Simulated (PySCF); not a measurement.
Species: C3H6Si.
Numbering: `[CH:1]#[C:2][CH2:3][SiH3:4]` (hydrogens: H5 on C1; H6, H7 on C3; H8, H9, H10 on Si4)

Computed by this run: PySCF, PBE0-D3(BJ)/def2-SVP geometry optimisation, gas phase; density fitting, grid level 1; the optimiser is geomeTRIC in internal coordinates, started from a GFN2-xTB structure with every atom displaced at random (about 0.01 Å).

Step 0: E = -11072.1693 eV
```
atom  x, y, z in Å  |  force x, y, z in eV/Å
C1      2.3834   -0.3096   -0.0153   -3.914   1.794   0.284
C2      1.2748    0.2146    0.0701    1.692  -0.825  -0.098
C3     -0.0531    0.8007    0.1690    1.081  -0.250   0.398
Si4    -1.3735   -0.4867   -0.1436   -0.502   0.471   0.707
H5      3.3153   -0.7165   -0.1074    2.268  -1.030  -0.192
H6     -0.1523    1.2399    1.1725   -0.251   0.042   0.096
H7     -0.1043    1.6189   -0.5424   -0.311   0.451  -0.414
H8     -2.6792    0.2041   -0.0159   -0.298   0.040   0.004
H9     -1.2561   -1.0260   -1.4707    0.151  -0.436  -1.010
H10    -1.3045   -1.5605    0.8627    0.084  -0.256   0.225
```

**Question.** Estimate the geometry and energy of step 1. (The exact step hangs on the optimiser's Hessian estimate; all steps are aligned on step 0, rigid shifts and turns removed.)

**Answer.** E = -11072.2729 eV, largest force 0.802 eV/Å
```
atom  x, y, z in Å  |  force x, y, z in eV/Å
C1      2.2953   -0.3715   -0.0922    0.724   0.077   0.338
C2      1.2927    0.2681    0.1468   -0.341  -0.285  -0.450
C3     -0.0322    0.8534    0.2182    0.143   0.137   0.080
Si4    -1.3494   -0.4711   -0.1305   -0.032   0.004  -0.020
H5      3.2819   -0.8106   -0.1786   -0.370   0.029  -0.070
H6     -0.2124    1.3007    1.2087   -0.078   0.036   0.029
H7     -0.1216    1.6633   -0.5270   -0.063   0.006   0.047
H8     -2.7126    0.1378   -0.0856   -0.024   0.047   0.022
H9     -1.1316   -1.0532   -1.4862    0.032  -0.006   0.005
H10    -1.2595   -1.5377    0.9052    0.010  -0.043   0.018
```

The energy changes by -0.1035 eV. The first-order estimate −F·Δx gives -0.3598 eV and the mean of the old and new forces, exact on a quadratic surface, -0.1238 eV. The step makes an angle of 78° with the force vector and moves no atom by more than 0.132 Å.

What follows is the cost of the whole optimisation. Hardware: an Intel Xeon 6975P-C with one thread, shared host with 192 logical CPUs at a one-minute load of 113. Cost: 12 s, 0.38 GiB resident at most.
